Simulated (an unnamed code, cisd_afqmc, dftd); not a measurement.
System: PO, charge 0, doublet. PO (SMILES O=[P], doublet).
B3LYP-D3(BJ)/def2-TZVP minimum from the unnamed code:
```
P
O 1 1.4798
```
Charge 0, spin multiplicity 2.

Quantity: enthalpy of formation at 298 K (by atomisation, with harmonic B3LYP-D3(BJ) thermal terms and the atoms' measured values of the G2/97 table; no spin-orbit terms), in kcal/mol. Radicals and triplets start from unrestricted determinants; spin-orbit coupling is neglected. Correlated methods leave the cores frozen. Rows without X2C or -DK are non-relativistic. The Monte Carlo rows (phaseless AFQMC, CISD trial, step 0.005/hartree) carry one-sigma bars that omit the constraint's bias. Outlying blocks are dropped, and bars are widened where a walk drifts. Over all cases where full CI ran beside it in this data, AFQMC minus full CI had a median of +0.1 mEh and passed +0.4 mEh in a tenth of the cases. CBS(X,Y): correlation extrapolated as X^-3, Hartree-Fock from the larger set (Q,5: extrapolated as (X+1)exp(-9√X)). A bracket is a step between two methods taken in the basis named. The functionals are non-relativistic, so their misses hold any scalar relativity. Double hybrids freeze cores in their MP2 part. '+ core + X2C': CCSD(T) terms for core correlation (cc-pwCVTZ, 1s frozen past Ne) and scalar relativity (cc-pVTZ-DK).

| level | program | enthalpy of formation at 298 K (kcal/mol) | difference against the last row |
|---|---|---|---|
| PBE-D3(BJ)/def2-TZVPD | unnamed code + dftd3 | -17.7 | -10.4 |
| r2SCAN-D3(BJ)/def2-TZVPD | unnamed code + dftd3 | -6.2 | 1.1 |
| r2SCANh-D4/def2-TZVPD | unnamed code + dftd4 | -1.5 | 5.8 |
| wB97X-V/def2-TZVPD | unnamed code | -9.8 | -2.5 |
| B2PLYP/def2-TZVPD | unnamed code | -7.5 | -0.2 |
| MP2/cc-pV(D+d)Z | unnamed code | 15.9 | 23.2 |
| MP2/cc-pV(Q+d)Z | unnamed code | -11.4 | -4.1 |
| CCSD/cc-pV(D+d)Z | unnamed code | 30.4 | 37.7 |
| CCSD/cc-pV(T+d)Z | unnamed code | 11.2 | 18.5 |
| CCSD(T)/cc-pV(Q+d)Z | unnamed code | -2.3 | 5.0 |
| CCSD(T)/CBS(cc-pV(Q+d)Z,cc-pV(5+d)Z) | unnamed code | -6.6 | 0.7 |
| AFQMC/CISD/cc-pV(D+d)Z | cisd_afqmc | 24.1 ± 0.3 | 31.4 |
| CCSD(T)/CBS(cc-pV(Q+d)Z,cc-pV(5+d)Z) + [CCSDTQ - CCSD(T)]/cc-pV(D+d)Z + core + X2C | unnamed code | -7.9 | -0.6 |
| CCSD(T)/CBS(cc-pV(Q+d)Z,cc-pV(5+d)Z) + [CCSDT(Q) - CCSD(T)]/cc-pV(Q+d)Z + [CCSDTQ - CCSDT(Q)]/cc-pV(D+d)Z + core + X2C | unnamed code | -7.3 | 0.0 |
